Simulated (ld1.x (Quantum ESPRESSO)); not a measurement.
## lutetium (Lu) PAW: all-electron and pseudo phase curves

ld1.x (Quantum ESPRESSO) 7.5 input, shortened:

```
&input
   title='Lu', zed=71., rel=1, dft='PBE', iswitch=3,
   config='[Xe] 4f14 5d1.5 6s1.5 6p0'
 /
 &inputp
   pseudotype=3, lpaw=.true., tm=.true., lloc=-1, rcloc=1.45,
   nlcc=.false.,
   which_augfun='BESSEL', rmatch_augfun=1.20
 /
6
5S  1  0   2.00   0.00  1.50  1.95  0.0
6S  2  0   1.50   0.00  1.50  1.95  0.0
5P  2  1   6.00   0.00  1.90  2.20  0.0
6P  3  1   0.00   0.00  1.90  2.20  0.0
5D  3  2   1.50   0.00  2.45  3.15  0.0
5D  3  2   0.00   1.35  2.45  3.15  0.0
 &test
   configts(1)='5s2 5p6 5d1.5 6s1.5 6p0'
 /
```

The phase is arctan(r·u′/u) with u = r·R(r), unwrapped; energies in Ry, scanned from -6 to 5 Ry. A pole is an energy at which the radial function vanishes at the test radius. The pseudo phase is shifted by a multiple of π to meet the all-electron one at the reference energy, and phase errors are pseudo minus all-electron; the curves can meet again beyond the range given. Levels narrower than the energy grid can be missing from the lists of poles. n/a: not evaluated, since a narrow level or a reset projector energy made the automatic matching unsafe.

```tsv
channel	radius (bohr)	reference energy (Ry)	poles, all-electron	poles, pseudo	unbroken range about the reference energy with phases within 0.05 rad	phase error 1 Ry above the reference energy (rad)
s	3.38	-0.33	0.88	0.88	n/a	n/a
p	3.38	-0.10	-2.26, 1.93	-2.26, 1.88	-2.3 to 3.2	-0.003
d	3.38	-0.11	0.28, 3.88	0.07, 2.75	-0.2 to -0.1	-0.027
```

The ghost test of this file was not conclusive. Its overlap operator is not positive definite in a basis up to 400 Ry (lowest eigenvalue p -0.17, d -2.27), so the file is unfit for use: the generalised eigenproblem breaks down once the basis is large enough, and its test numbers describe a broken file.

Phases in the s channel:

```
E (Ry)  all-electron  pseudo
 -6.00         1.442   1.442
 -5.48         1.435   1.435
 -4.96         1.427   1.427
 -4.44        -1.629  -1.615
 -3.92        -1.733  -1.733
 -3.40        -1.749  -1.749
 -2.88        -1.770  -1.770
 -2.36        -1.799  -1.799
 -1.84        -1.846  -1.846
 -1.32        -1.937  -1.937
 -0.80        -2.205  -2.205
 -0.28        -3.670  -3.668
  0.24        -4.509  -4.508
  0.76        -4.689  -4.688
  1.28        -4.781  -4.780
  1.80        -4.863  -4.862
  2.32        -4.982  -4.980
  2.84        -5.295  -5.285
  3.36        -6.730  -6.693
  3.88        -7.505  -7.496
  4.40        -7.682  -7.678
  4.92        -7.759  -7.756
```

Timing: the run behind this took 1.4 s (wall time) on one thread (processor not recorded).
